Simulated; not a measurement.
Species: YF2, charge 1, singlet. YF2+ (SMILES [F][Y+][F]).
B3LYP-D3(BJ)/def2-TZVP minimum from the program:
```
Y
F 1 1.9202
F 1 1.9202 2 111.88
```
Charge +1, spin multiplicity 1.

Total energies in def2-TZVPP, 16 correlated electrons, 6 frozen orbitals. Open shells are spin-unrestricted; no spin-orbit coupling. Cores are frozen in correlated methods (noble-gas shells, and filled d and f shells in the p block). Past Kr the def2 sets carry scalar-relativistic core potentials. The spin of F2Y+ ([F][Y+][F], singlet) was assumed, and the state is the lowest solution found for it.

| method | program | energy (Eh) | minus CCSDT(Q) (mEh) |
|---|---|---|---|
| HF | unnamed code | -236.78619 | 574.18 |
| MP2 | unnamed code | -237.35157 | 8.80 |
| CCSD | unnamed code | -237.34162 | 18.74 |
| CCSD(T) | unnamed code | -237.35963 | 0.73 |
| CCSDT(Q) | unnamed code | -237.36037 | 0.00 |

Rough core times of the program's runs on a shared machine: CCSD(T) under 20 s, CCSDT(Q) 20 min.
